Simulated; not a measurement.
## Molecular dynamics, step by step

C2H5ClSi (SMILES C#C.[SiH3]Cl), singlet, PBE0-D4/def2-SVP. Settings (timestep in fs, temperature in K; T counts 21 degrees of freedom):

```yaml
hamiltonian: {xc: pbe0, dispersion: d4}
md: {n_steps: 30, timestep: 0.75, temperature: 300, ensemble: nve, seed: 224, initial_velocities: maxwell_boltzmann}
```

Start (the SMILES describes the start alone):

```xyz
9
angstrom
C 0.7537 -0.0456 -1.8848
C -0.2147 0.5566 -2.2499
H 1.6098 -0.5819 -1.5470
H -1.0734 1.0919 -2.5813
Si -0.3330 -0.1402 1.6541
Cl 1.4834 -1.1021 1.5171
H -0.7546 -0.1898 3.0737
H -1.3104 -0.8509 0.8016
H -0.1609 1.2619 1.2166
```

```csv
step,time (fs),potential energy less the start (meV),kinetic energy (meV),T (K)
0,0.00,0.0,271.4,300
2,1.50,20.5,251.6,278
4,3.00,56.6,216.1,239
6,4.50,73.3,198.9,220
8,6.00,91.4,180.7,200
10,7.50,118.2,154.2,170
12,9.00,138.4,133.8,148
14,10.50,160.5,112.1,124
16,12.00,160.4,112.7,125
18,13.50,117.1,155.1,171
20,15.00,79.7,191.8,212
22,16.50,82.9,189.6,210
24,18.00,77.0,195.8,216
26,19.50,49.3,222.8,246
28,21.00,33.6,238.5,264
30,22.50,32.3,239.6,265
```

Step 16, positions (Å) and forces (eV/Å):

| atom | x | y | z | Fx | Fy | Fz |
| --- | --- | --- | --- | --- | --- | --- |
| C1 | 0.728 | -0.110 | -1.892 | -0.605 | 1.121 | -0.007 |
| C2 | -0.185 | 0.583 | -2.309 | -0.035 | 0.222 | 0.039 |
| H3 | 1.588 | -0.468 | -1.354 | 0.003 | -0.488 | -0.159 |
| H4 | -0.970 | 1.280 | -2.646 | 0.627 | -0.858 | 0.159 |
| Si5 | -0.356 | -0.151 | 1.696 | 0.771 | 0.321 | 0.487 |
| Cl6 | 1.500 | -1.093 | 1.498 | -0.286 | 0.042 | 0.172 |
| H7 | -0.860 | -0.152 | 3.094 | 0.079 | -0.353 | 0.133 |
| H8 | -1.283 | -0.759 | 0.781 | -0.657 | -0.510 | -0.559 |
| H9 | -0.160 | 1.263 | 1.382 | 0.101 | 0.503 | -0.265 |

Step 20, positions (Å) and forces (eV/Å):

```
atom       x       y       z      Fx      Fy      Fz
  C1   0.713  -0.108  -1.893   1.144  -0.232   0.857
  C2  -0.168   0.585  -2.319  -0.684   0.571  -0.334
  H3   1.554  -0.520  -1.351  -0.221  -0.316  -0.291
  H4  -0.925   1.251  -2.674  -0.249  -0.023  -0.203
 Si5  -0.360  -0.151   1.708   0.350   0.108  -0.317
 Cl6   1.503  -1.090   1.494  -0.383   0.085   0.179
  H7  -0.866  -0.214   3.099   0.074  -0.241   0.168
  H8  -1.316  -0.772   0.756  -0.027  -0.072   0.033
  H9  -0.151   1.280   1.386  -0.005   0.120  -0.093
```

Step 22, positions (Å) and forces (eV/Å):

```csv
atom,x,y,z,Fx,Fy,Fz
C1,0.709,-0.107,-1.892,1.405,-0.561,0.974
C2,-0.162,0.588,-2.325,-0.373,0.259,-0.210
H3,1.532,-0.558,-1.358,-0.146,-0.281,-0.227
H4,-0.904,1.230,-2.692,-0.895,0.584,-0.509
Si5,-0.362,-0.150,1.713,0.086,0.059,-0.672
Cl6,1.505,-1.089,1.492,-0.421,0.106,0.174
H7,-0.868,-0.253,3.107,0.104,-0.157,0.075
H8,-1.337,-0.784,0.741,0.321,0.174,0.365
H9,-0.146,1.296,1.384,-0.082,-0.184,0.028
```

Last step (30):

C1  (0.708, -0.113, -1.873)
C2  (-0.146, 0.606, -2.354)
H3  (1.438, -0.764, -1.411)
H4  (-0.932, 1.215, -2.829)
Si5  (-0.368, -0.149, 1.730)
Cl6  (1.507, -1.084, 1.486)
H7  (-0.842, -0.422, 3.130)
H8  (-1.331, -0.776, 0.777)
H9  (-0.153, 1.291, 1.399)
(Å)

The run took about 32 s on 4 CPU threads of an Arm Neoverse V1 (shared host).
